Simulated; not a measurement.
The numbers below are computed, except where a source is named.
The plutonium ion Pu4+, configuration [Rn] 5f4. Level of theory: Dirac Kohn-Sham, PBE, spin-unpolarised, spherical densities, point nucleus; open shells are shared between the two j in proportion to 2j + 1; speed of light set to 274.072 atomic units (2 times the physical value, a model run) (a radial shooting solver on a logarithmic mesh with Libxc functionals). Some entries of the table are withheld. Estimate them.

| orbital | occ. | eigenvalue (eV) | <1/r> (bohr^-1) |
|---|---|---|---|
| 1s1/2 | 2 | -108476.8 | 99.43 |
| 2s1/2 | 2 | -19250.33 | 23.93 |
| 2p1/2 | 2 | -18627.13 | 23.96 |
| 2p3/2 | 4 | -17816.16 | 22.50 |
| 3s1/2 | 2 | -4919.884 | 9.286 |
| 3p1/2 | 2 | -4618.476 | 9.240 |
| 3p3/2 | 4 | -4433.456 | 8.852 |
| 3d3/2 | 4 | -3889.541 | 8.795 |
| 3d5/2 | 6 | -3841.296 | 8.685 |
| 4s1/2 | 2 | -1288.521 | 4.174 |
| 4p1/2 | 2 | -1149.026 | 4.092 |
| 4p3/2 | 4 | -1100.723 | 3.955 |
| 4d3/2 | 4 | -848.9961 | 3.801 |
| 4d5/2 | 6 | -837.4856 | 3.762 |
| 4f5/2 | 6 | (1) | 3.526 |
| 4f7/2 | 8 | (2) | 3.511 |
| 5s1/2 | 2 | -315.1733 | 1.936 |
| 5p1/2 | 2 | -260.3010 | 1.844 |
| 5p3/2 | 4 | -248.5381 | 1.790 |
| 5d3/2 | 4 | -155.7025 | 1.589 |
| 5d5/2 | 6 | -153.3639 | 1.575 |
| 6s1/2 | 2 | -76.7249 | 0.8475 |
| 6p1/2 | 2 | -60.3975 | 0.7645 |
| 6p3/2 | 4 | -58.2882 | 0.7431 |
| 5f5/2 | 1.71429 | -48.8937 | (3) |
| 5f7/2 | 2.28571 | -48.5345 | (4) |

Answer. 
(1) 4f5/2 eigenvalue (eV): -492.5152
(2) 4f7/2 eigenvalue (eV): -489.2030
(3) 5f5/2 <1/r> (bohr^-1): 1.130
(4) 5f7/2 <1/r> (bohr^-1): 1.124

The calculation behind this took 0.22 s of wall time on one thread (processor not recorded).
